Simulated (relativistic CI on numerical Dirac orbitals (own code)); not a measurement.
# What each ingredient does to the levels of Rf XXXII

Base calculation: Dirac-Coulomb-Breit CI, orbitals from a KLI potential per configuration, model QED (radiative potential, 1s self-energy scaled to tabulated hydrogen-like ionisation energies), unscaled Slater integrals.

CI space (outside the closed core [Kr] 4d10 4f14): 5s2.5p6.5d5, 5s2.5p6.5d4.5f, 5s2.5p5.5d6, 5s2.5p6.5d4.6p, 5s2.5p6.5d3.5f.6s, 5s2.5p6.5d3.6s.6p, 5s2.5p6.5d3.6s2, 5s2.5p6.5d2.5f.6s2, 5s2.5p6.5d2.6s2.6p, 5p6.5d7, 5p5.5d8. Double excitations out of closed p, d and f shells are left out; levels of such configurations are missing from the list, as are those of other unlisted configurations, and high levels can miss mixing partners.

Variants: (1) configuration mixing switched off. Shifts of the energy above 5s2.5p6.5d5 2D_5/2, in cm⁻¹, for the lowest level and the first level of each name with at least 55 % of one term (blank where a level changes its place among those of its configuration and J or its character, or is not in the variant):

```
               Level     Base   Δ(1)
  5s2.5p6.5d5 2D_5/2        0      0
  5s2.5p6.5d5 2D_3/2   268018   +270
  5s2.5p6.5d5 4G_9/2   378862   -269
  5s2.5p6.5d5 4D_1/2   387112   -261
 5s2.5p6.5d5 2I_13/2   390248   -276
  5s2.5p6.5d5 2G_7/2   415792   -275
  5s2.5p6.5d5 4F_5/2   417426    +61
  5s2.5p6.5d5 2P_3/2   490813   +115
5s2.5p5.5d6 4H°_13/2  1471801  +7060
5s2.5p5.5d6 4I°_15/2  1501435  +4514
```

At this charge energies of transitions that change n are usually good to better than 1 %, and those within a shell (Δn = 0) to a few per cent. Terms inside the open d or f shell come out 10 to 20 % too wide with unscaled integrals.

Ionisation energy from the two ground configurations alone: base 971.707 eV. The NIST ASD value (theoretical) is 972 eV.

LS names give the leading component of a level, which can be under half, so a name can repeat, a term be missing and a line seem to break the LS rules.

Cost: two timed runs behind this took 1.5 s of wall time each, on one thread of Intel Xeon Platinum 8375C (Ice Lake). The hosts were shared with other jobs.
